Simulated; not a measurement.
Values are calculated unless marked as measured or tabulated.
All-electron atom: the iodine ion I+ in [Kr] 4d10 5s2 5p4.

Code: a radial shooting solver on a logarithmic mesh with Libxc functionals. Model: Dirac Kohn-Sham, PBEsol, spin-unpolarised, spherical densities, point nucleus; open shells are shared between the two j in proportion to 2j + 1.

Energy parts (eV):
part                       energy
total                 -193626.457
kinetic                205228.314
electron-nucleus      -470191.112
Hartree                 76187.853
exchange-correlation    -4851.513

Orbitals (lengths in bohr, moments of r in powers of bohr; r(90%) holds 90 % of the orbital's charge):
orbital     occ.  eigenvalue (eV)   <1/r>      <r>  r(90%)
1s1/2          2        -32954.12   56.82  0.02723  0.0490
2s1/2          2        -5098.174   13.26   0.1168   0.181
2p1/2          2        -4784.483   13.24  0.09849   0.162
2p3/2          4        -4485.971   12.21   0.1042   0.169
3s1/2          2        -1036.429   4.727   0.3140   0.462
3p1/2          2        -906.7247   4.639   0.3042   0.458
3p3/2          4        -850.5569   4.385   0.3157   0.474
3d3/2          4        -621.8620   4.240   0.2866   0.451
3d5/2          6        -610.0464   4.175   0.2902   0.456
4s1/2          2        -189.7283   1.902   0.7400    1.07
4p1/2          2        -144.4605   1.792   0.7728    1.13
4p3/2          4        -133.4824   1.709   0.8011    1.17
4d3/2          4         -60.7224   1.455   0.9142    1.39
4d5/2          6         -59.0032   1.435   0.9257    1.41
5s1/2          2         -26.2841  0.6812    1.920    2.79
5p1/2    1.33333         -16.1709  0.5740    2.254    3.33
5p3/2    2.66667         -15.0154  0.5477    2.349    3.47

The highest occupied level is 5p3/2 at -15.015 eV. For comparison, the ionisation energy in NIST's Atomic Spectra Database is 19.131 eV (measured). In exact Kohn-Sham theory the highest level is minus the ionisation energy, but local and semilocal functionals leave it too shallow, through self-interaction and a potential that decays too fast; potentials with the right tail come closer.

Beside tabulated values, note that spin-unpolarised runs miss the spin-polarisation part of the exchange energy of open shells.

The run behind this took 0.12 s of wall time on one thread (processor not recorded).
